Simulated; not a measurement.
Species: Os4+. Configuration: [Xe] 4f14 5d4.

Calculated with a radial shooting solver on a logarithmic mesh with Libxc functionals: scalar-relativistic Kohn-Sham, B86b exchange with PBE correlation, spin-polarised, spherical densities, point nucleus; open shells are filled with parallel spins first (spin-orbit coupling, left out, can overturn this in heavy ions).

Energy parts (eV):
part                       energy
total                  -469442.62
kinetic                 520464.13
electron-nucleus      -1160258.13
Hartree                 179553.53
exchange-correlation     -9202.15

Orbitals (lengths in bohr, moments of r in powers of bohr; <r^-3> diverges for s and p1/2):
[
 {"orbital": "1s up", "occ.": "1", "eigenvalue (eV)": "-73933.30", "<r^-3>": "-", "<1/r>": "90.52", "<r>": "0.01773"},
 {"orbital": "1s down", "occ.": "1", "eigenvalue (eV)": "-73933.31", "<r^-3>": "-", "<1/r>": "90.52", "<r>": "0.01773"},
 {"orbital": "2s up", "occ.": "1", "eigenvalue (eV)": "-12914.19", "<r^-3>": "-", "<1/r>": "21.18", "<r>": "0.07488"},
 {"orbital": "2s down", "occ.": "1", "eigenvalue (eV)": "-12913.91", "<r^-3>": "-", "<1/r>": "21.19", "<r>": "0.07488"},
 {"orbital": "2p up", "occ.": "3", "eigenvalue (eV)": "-11249.35", "<r^-3>": "21910", "<1/r>": "19.05", "<r>": "0.06727"},
 {"orbital": "2p down", "occ.": "3", "eigenvalue (eV)": "-11249.13", "<r^-3>": "21910", "<1/r>": "19.05", "<r>": "0.06727"},
 {"orbital": "3s up", "occ.": "1", "eigenvalue (eV)": "-3040.651", "<r^-3>": "-", "<1/r>": "7.850", "<r>": "0.1939"},
 {"orbital": "3s down", "occ.": "1", "eigenvalue (eV)": "-3040.564", "<r^-3>": "-", "<1/r>": "7.850", "<r>": "0.1938"},
 {"orbital": "3p up", "occ.": "3", "eigenvalue (eV)": "-2551.912", "<r^-3>": "4937", "<1/r>": "7.212", "<r>": "0.1945"},
 {"orbital": "3p down", "occ.": "3", "eigenvalue (eV)": "-2551.812", "<r^-3>": "4937", "<1/r>": "7.212", "<r>": "0.1945"},
 {"orbital": "3d up", "occ.": "5", "eigenvalue (eV)": "-2006.486", "<r^-3>": "626.0", "<1/r>": "6.804", "<r>": "0.1762"},
 {"orbital": "3d down", "occ.": "5", "eigenvalue (eV)": "-2006.295", "<r^-3>": "625.9", "<1/r>": "6.804", "<r>": "0.1762"},
 {"orbital": "4s up", "occ.": "1", "eigenvalue (eV)": "-678.1067", "<r^-3>": "-", "<1/r>": "3.346", "<r>": "0.4317"},
 {"orbital": "4s down", "occ.": "1", "eigenvalue (eV)": "-677.8472", "<r^-3>": "-", "<1/r>": "3.346", "<r>": "0.4318"},
 {"orbital": "4p up", "occ.": "3", "eigenvalue (eV)": "-517.8276", "<r^-3>": "1163", "<1/r>": "3.033", "<r>": "0.4594"},
 {"orbital": "4p down", "occ.": "3", "eigenvalue (eV)": "-517.5879", "<r^-3>": "1162", "<1/r>": "3.032", "<r>": "0.4594"},
 {"orbital": "4d up", "occ.": "5", "eigenvalue (eV)": "-318.9783", "<r^-3>": "127.3", "<1/r>": "2.707", "<r>": "0.4890"},
 {"orbital": "4d down", "occ.": "5", "eigenvalue (eV)": "-318.6959", "<r^-3>": "127.3", "<1/r>": "2.707", "<r>": "0.4888"},
 {"orbital": "4f up", "occ.": "7", "eigenvalue (eV)": "-98.0939", "<r^-3>": "22.92", "<1/r>": "2.240", "<r>": "0.5566"},
 {"orbital": "4f down", "occ.": "7", "eigenvalue (eV)": "-97.5913", "<r^-3>": "23.07", "<1/r>": "2.248", "<r>": "0.5531"},
 {"orbital": "5s up", "occ.": "1", "eigenvalue (eV)": "-137.9769", "<r^-3>": "-", "<1/r>": "1.338", "<r>": "1.003"},
 {"orbital": "5s down", "occ.": "1", "eigenvalue (eV)": "-135.6760", "<r^-3>": "-", "<1/r>": "1.350", "<r>": "0.9955"},
 {"orbital": "5p up", "occ.": "3", "eigenvalue (eV)": "-96.9445", "<r^-3>": "183.9", "<1/r>": "1.141", "<r>": "1.152"},
 {"orbital": "5p down", "occ.": "3", "eigenvalue (eV)": "-94.0111", "<r^-3>": "189.2", "<1/r>": "1.153", "<r>": "1.144"},
 {"orbital": "5d up", "occ.": "4", "eigenvalue (eV)": "-49.5728", "<r^-3>": "12.44", "<1/r>": "0.8377", "<r>": "1.532"},
 {"orbital": "5d down", "occ.": "0", "eigenvalue (eV)": "-46.1047", "<r^-3>": "12.60", "<1/r>": "0.8387", "<r>": "1.537"},
 {"orbital": "6s up", "occ.": "0", "eigenvalue (eV)": "-41.8226", "<r^-3>": "-", "<1/r>": "0.5600", "<r>": "2.303"},
 {"orbital": "6s down", "occ.": "0", "eigenvalue (eV)": "-39.1517", "<r^-3>": "-", "<1/r>": "0.5492", "<r>": "2.334"},
 {"orbital": "6p up", "occ.": "0", "eigenvalue (eV)": "-31.9234", "<r^-3>": "33.81", "<1/r>": "0.4707", "<r>": "2.724"}
]

The highest occupied level is 5d up at -49.573 eV. For comparison, the ionisation energy in NIST's Atomic Spectra Database is 55 eV (theoretical). In exact Kohn-Sham theory the highest level is minus the ionisation energy, but local and semilocal functionals leave it too shallow, through self-interaction and a potential that decays too fast; potentials with the right tail come closer.

The calculation behind this needed 0.42 s on one thread (processor not recorded).
